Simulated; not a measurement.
Results of a calculation; reference values are marked as such.
Fr2+, 85 electrons, occupied as [Hg] 6p4 6d1 (not the ground configuration). Level of theory: Dirac Kohn-Sham, BLYP, spin-unpolarised, spherical densities, finite nucleus; open shells fill j = l - 1/2 first; Fermi nuclear charge, rms radius 5.6951 fm (a radial shooting solver on a logarithmic mesh with Libxc functionals).

Normalised radial functions P(r) = r R(r) (large component), r in bohr:

r,5p3/2,5d3/2,6d3/2
0.0007879,0.0015,0.0000,0.0000
0.0009247,0.0020,0.0000,0.0000
0.001076,0.0026,0.0001,0.0000
0.001263,0.0035,0.0001,0.0000
0.001471,0.0047,0.0001,0.0000
0.001726,0.0063,0.0002,0.0000
0.002009,0.0083,0.0002,0.0001
0.002358,0.0110,0.0003,0.0001
0.002745,0.0145,0.0004,0.0001
0.003221,0.0192,0.0006,0.0002
0.00375,0.0250,0.0009,0.0003
0.0044,0.0329,0.0013,0.0004
0.005123,0.0424,0.0019,0.0005
0.006011,0.0552,0.0028,0.0008
0.006998,0.0704,0.0040,0.0012
0.008213,0.0902,0.0059,0.0017
0.009561,0.1131,0.0085,0.0024
0.01122,0.1419,0.0125,0.0036
0.01306,0.1736,0.0179,0.0051
0.01533,0.2111,0.0259,0.0074
0.01799,0.2514,0.0373,0.0106
0.02094,0.2898,0.0523,0.0149
0.02457,0.3261,0.0736,0.0210
0.02861,0.3512,0.1004,0.0286
0.03357,0.3600,0.1368,0.0390
0.03908,0.3432,0.1796,0.0512
0.04586,0.2904,0.2329,0.0664
0.05339,0.2011,0.2889,0.0823
0.06266,0.0657,0.3481,0.0991
0.07294,-0.0933,0.3958,0.1125
0.0856,-0.2704,0.4241,0.1204
0.09965,-0.4145,0.4154,0.1176
0.1169,-0.4967,0.3533,0.0994
0.1361,-0.4698,0.2346,0.0652
0.1598,-0.3087,0.0492,0.0119
0.186,-0.0430,-0.1655,-0.0494
0.2183,0.2944,-0.3915,-0.1132
0.2541,0.5767,-0.5544,-0.1579
0.2982,0.7231,-0.6144,-0.1717
0.3471,0.6450,-0.5290,-0.1426
0.4073,0.3241,-0.2848,-0.0672
0.478,-0.1667,0.0784,0.0407
0.5565,-0.6645,0.4649,0.1500
0.6531,-1.0775,0.8282,0.2422
0.7603,-1.2699,1.0611,0.2820
0.8922,-1.2378,1.1462,0.2565
1.039,-1.0355,1.0795,0.1670
1.219,-0.7396,0.8971,0.0183
1.419,-0.4674,0.6748,-0.1514
1.665,-0.2477,0.4459,-0.3313
1.939,-0.1161,0.2683,-0.4772
2.275,-0.0436,0.1379,-0.5823
2.648,-0.0142,0.0638,-0.6240
3.108,-0.0035,0.0240,-0.6049
3.618,-0.0007,0.0079,-0.5352
4.246,-0.0001,0.0020,-0.4250
4.943,0.0000,0.0004,-0.3068
5.8,0.0000,0.0001,-0.1915
6.753,0.0000,0.0000,-0.1065
7.924,0.0000,0.0000,-0.0486
9.225,0.0000,0.0000,-0.0192
10.83,0.0000,0.0000,-0.0058

5p3/2: eigenvalue -152.12 eV, 3 radial nodes at r = 0.0669, 0.190, 0.454 bohr, <r> = 0.871 bohr, 90 % of the charge inside 1.25 bohr. 5d3/2: eigenvalue -78.434 eV, 2 radial nodes at r = 0.166, 0.463 bohr, <r> = 1.01 bohr, 90 % of the charge inside 1.49 bohr. 6d3/2: eigenvalue -12.387 eV, 3 radial nodes at r = 0.165, 0.452, 1.24 bohr, <r> = 3.22 bohr, 90 % of the charge inside 4.77 bohr.

Time and hardware: the calculation behind this took 0.24 s of wall time on one thread (processor not recorded).
